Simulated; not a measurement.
Species: Lv7+. Configuration: [Hg] 5f14 6p(1/2: 2, 3/2: 3) 6d10 (not the ground configuration).

All-electron calculation, Dirac Kohn-Sham, BLYP, spin-unpolarised, spherical densities, finite nucleus; Fermi nuclear charge, rms radius 6.12 fm (estimated from 0.836 A^(1/3) + 0.57 fm). Program: a radial shooting solver on a logarithmic mesh with Libxc functionals.

Energy parts (hartree):
| part | energy |
|---|---|
| total | -52227.3199 |
| kinetic | 77897.9531 |
| electron-nucleus | -147355.1315 |
| Hartree | 17985.6636 |
| exchange-correlation | -755.8050 |

Orbitals (lengths in bohr, moments of r in powers of bohr; r(max) is where P^2 peaks; r(90%) holds 90 % of the orbital's charge):
| orbital | occ. | eigenvalue (hartree) | r(90%) | <r^4> | <r> | r(max) |
|---|---|---|---|---|---|---|
| 1s1/2 | 2 | -7757.211 | 0.0176 | 4.949e-08 | 0.009154 | 0.004763 |
| 2s1/2 | 2 | -1607.480 | 0.0610 | 5.758e-06 | 0.03748 | 0.03223 |
| 2p1/2 | 2 | -1573.483 | 0.0509 | 2.894e-06 | 0.02864 | 0.02032 |
| 2p3/2 | 4 | -1083.926 | 0.0699 | 9.977e-06 | 0.04280 | 0.03314 |
| 3s1/2 | 2 | -436.9219 | 0.149 | 0.0002101 | 0.1000 | 0.09351 |
| 3p1/2 | 2 | -418.8329 | 0.141 | 0.0001660 | 0.09191 | 0.08445 |
| 3p3/2 | 4 | -299.7177 | 0.176 | 0.0004036 | 0.1172 | 0.1091 |
| 3d3/2 | 4 | -269.9714 | 0.155 | 0.0002406 | 0.09963 | 0.08219 |
| 3d5/2 | 6 | -250.6190 | 0.164 | 0.0002986 | 0.1063 | 0.08808 |
| 4s1/2 | 2 | -129.5615 | 0.309 | 0.003929 | 0.2148 | 0.2075 |
| 4p1/2 | 2 | -120.3615 | 0.305 | 0.003720 | 0.2096 | 0.2012 |
| 4p3/2 | 4 | -86.01638 | 0.368 | 0.007926 | 0.2552 | 0.2460 |
| 4d3/2 | 4 | -71.42533 | 0.363 | 0.007399 | 0.2462 | 0.2320 |
| 4d5/2 | 6 | -66.11425 | 0.379 | 0.008810 | 0.2579 | 0.2432 |
| 4f5/2 | 6 | -47.02144 | 0.360 | 0.006993 | 0.2368 | 0.1976 |
| 4f7/2 | 8 | -45.44038 | 0.367 | 0.007581 | 0.2423 | 0.2023 |
| 5s1/2 | 2 | -37.36201 | 0.594 | 0.05533 | 0.4223 | 0.4116 |
| 5p1/2 | 2 | -33.11772 | 0.605 | 0.05914 | 0.4269 | 0.4134 |
| 5p3/2 | 4 | -23.01312 | 0.727 | 0.1235 | 0.5144 | 0.4961 |
| 5d3/2 | 4 | -16.75771 | 0.775 | 0.1573 | 0.5392 | 0.5096 |
| 5d5/2 | 6 | -15.36532 | 0.810 | 0.1880 | 0.5640 | 0.5320 |
| 6s1/2 | 2 | -10.07050 | 1.18 | 0.8548 | 0.8410 | 0.8019 |
| 6p1/2 | 2 | -8.43773 | 1.25 | 1.068 | 0.8846 | 0.8336 |
| 5f5/2 | 6 | -7.89094 | 0.943 | 0.3405 | 0.6323 | 0.5613 |
| 5f7/2 | 8 | -7.57526 | 0.964 | 0.3731 | 0.6468 | 0.5730 |
| 6p3/2 | 3 | -6.07275 | 1.53 | 2.429 | 1.087 | 1.016 |
| 6d3/2 | 4 | -4.05960 | 1.83 | 4.874 | 1.278 | 1.157 |
| 6d5/2 | 6 | -3.82047 | 1.92 | 5.919 | 1.343 | 1.215 |

The highest occupied level is 6d5/2 at -103.96 eV. The electron density at the nucleus is 5.053e+07 e/bohr^3.

Cost: the calculation behind this took 0.18 s (wall time) on one thread (processor not recorded).
